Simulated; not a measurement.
The numbers below are computed, except where a source is named.
Q: Hs2+, configuration [Rn] 5f14 6d4 7s1 6f1 (not the ground configuration). Level of theory: scalar-relativistic Kohn-Sham, LDA (Slater exchange, Perdew-Wang correlation), spin-polarised, spherical densities, finite nucleus; open shells are filled with parallel spins first (spin-orbit coupling, left out, can overturn this in heavy ions); Fermi nuclear charge, rms radius 5.97 fm (estimated from 0.836 A^(1/3) + 0.57 fm) (a radial shooting solver on a logarithmic mesh with Libxc functionals). Some entries of the table are withheld. Estimate them.

orbital,occ.,eigenvalue (Ry),<r> (bohr),<1/r> (bohr^-1)
1s up,1,-12790.66,0.01052,170.4
1s down,1,-12790.65,0.01052,170.4
2s up,1,-2559.094,0.04411,40.27
2s down,1,-2559.084,0.04411,40.27
2p up,3,-1973.336,0.04359,29.84
2p down,3,-1973.326,0.04359,29.84
3s up,1,-679.7600,0.1147,14.49
3s down,1,-679.7549,0.1147,14.49
3p up,3,-522.5659,0.1232,11.65
3p down,3,-522.5607,0.1232,11.65
3d up,5,-419.3043,0.1133,10.55
3d down,5,-419.2969,0.1133,10.55
4s up,1,-190.9689,0.2451,6.350
4s down,1,-190.9601,0.2451,6.350
4p up,3,-140.0071,0.2722,5.265
4p down,3,-139.9983,0.2721,5.265
4d up,5,-100.6992,0.2809,4.725
4d down,5,-100.6892,0.2809,4.725
4f up,7,-63.05095,0.2680,4.376
4f down,7,-63.04152,0.2680,4.376
5s up,1,-48.77993,0.4871,2.995
5s down,1,-48.76109,0.4871,2.995
5p up,3,-31.95964,0.5600,2.481
5p down,3,-31.94126,0.5599,2.481
5d up,5,-17.91471,0.6370,2.105
5d down,5,-17.89357,0.6366,2.106
6s up,1,-9.61909,1.025,1.320
6s down,1,-9.53266,1.019,1.328
6p up,3,-5.38111,1.283,1.017
6p down,3,-5.22696,1.271,1.029
5f up,7,-5.05417,0.8018,1.627
5f down,7,-5.00923,0.7965,1.635
6d up,4,-2.14255,1.819,0.6985
7s up,1,-2.11505,2.390,0.5320
6d down,0,-1.91646,1.813,0.7052
7s down,0,-1.88481,2.433,0.5222
6f up,1,(1),4.571,0.2657
6f down,0,(2),5.542,0.2158

A: 
(1) 6f up eigenvalue (Ry): -0.51293
(2) 6f down eigenvalue (Ry): -0.41373

Cost: the run behind this took 0.5 s (wall time) on one thread (processor not recorded).
